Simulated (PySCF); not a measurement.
`CC(=O)c1cnnnc1[Si](C)(C)C`, C8H13N3OSi

Geometry:
```csv
atom,x (Å),y (Å),z (Å)
C1,2.601,-0.356,-2.051
C2,1.477,0.288,-1.285
O3,0.564,0.879,-1.815
C4,1.542,0.153,0.185
C5,2.733,0.153,0.912
N6,2.736,-0.053,2.218
N7,1.623,-0.136,2.865
N8,0.480,-0.022,2.281
C9,0.372,0.062,0.958
Si10,-1.431,0.050,0.298
C11,-2.440,-0.671,1.742
C12,-1.947,1.848,-0.053
C13,-1.606,-1.108,-1.207
H14,2.771,-1.369,-1.693
H15,2.363,-0.368,-3.111
H16,3.516,0.216,-1.903
H17,3.701,0.321,0.459
H18,-2.153,-1.695,1.957
H19,-2.289,-0.097,2.650
H20,-3.501,-0.667,1.514
H21,-1.796,2.476,0.821
H22,-1.381,2.270,-0.876
H23,-3.000,1.893,-0.313
H24,-1.020,-2.016,-1.088
H25,-1.291,-0.625,-2.125
H26,-2.644,-1.403,-1.329
```

The calculation used PySCF 2.14.0, GIAO LC-wPBE/6-31G* magnetisability, rotational g tensor and spin-rotation constants, non-relativistic, gas phase. Geometry: GFN2-xTB.

Question: Give the nuclear spin-rotation constants along the inertial axes (H = +C I·J) beside the isotropic shieldings.

Answer: Rotational constants 0.8804, 0.6737, 0.4501 GHz. A star marks the isotopologue with that one atom substituted, in its own axes.
```csv
atom,isotope,Caa (kHz),Cbb (kHz),Ccc (kHz),mean (kHz),σ (ppm)
N6,14N,0.262,0.187,0.006,0.151,-120.4
N7,14N,0.406,0.158,0.015,0.193,-227.2
N8,14N,0.298,0.181,0.007,0.162,-147.1
H14,1H,-0.098,-0.069,0.006,-0.054,30.0
H15,1H,-0.097,0.020,-0.054,-0.043,30.1
H16,1H,-0.003,-0.077,-0.036,-0.038,29.6
H17,1H,0.045,-0.025,-0.044,-0.008,23.4
H18,1H,-0.089,-0.076,-0.005,-0.057,32.1
H19,1H,-0.087,-0.022,-0.032,-0.047,31.1
H20,1H,0.013,-0.081,-0.056,-0.041,32.4
H21,1H,-0.097,-0.042,-0.024,-0.054,32.1
H22,1H,-0.073,-0.027,-0.038,-0.046,31.3
H23,1H,0.010,-0.085,-0.050,-0.042,32.1
H24,1H,-0.074,-0.084,-0.014,-0.057,32.8
H25,1H,-0.094,-0.008,-0.047,-0.050,32.0
H26,1H,-0.002,-0.083,-0.048,-0.044,32.4
C1,13C*,0.126,0.087,0.063,0.092,170.7
C2,13C*,0.343,0.352,0.123,0.273,0.6
O3,17O*,-0.648,-0.473,-0.130,-0.417,-304.6
C4,13C*,0.273,0.319,0.044,0.212,68.6
C5,13C*,0.338,0.288,0.052,0.226,57.9
C9,13C*,0.382,0.339,0.040,0.254,37.4
Si10,29Si*,-0.509,-0.354,-0.255,-0.373,412.9
C11,13C*,0.085,0.064,0.041,0.063,200.7
```
For the geometry as given, no vibrational averaging.

Cost: the PySCF run behind this (26 atoms in its input) took 8.6 min of wall time on one thread of Intel Xeon at 2.5 GHz, with a peak memory of 1.2 GiB. The host was shared with other jobs.
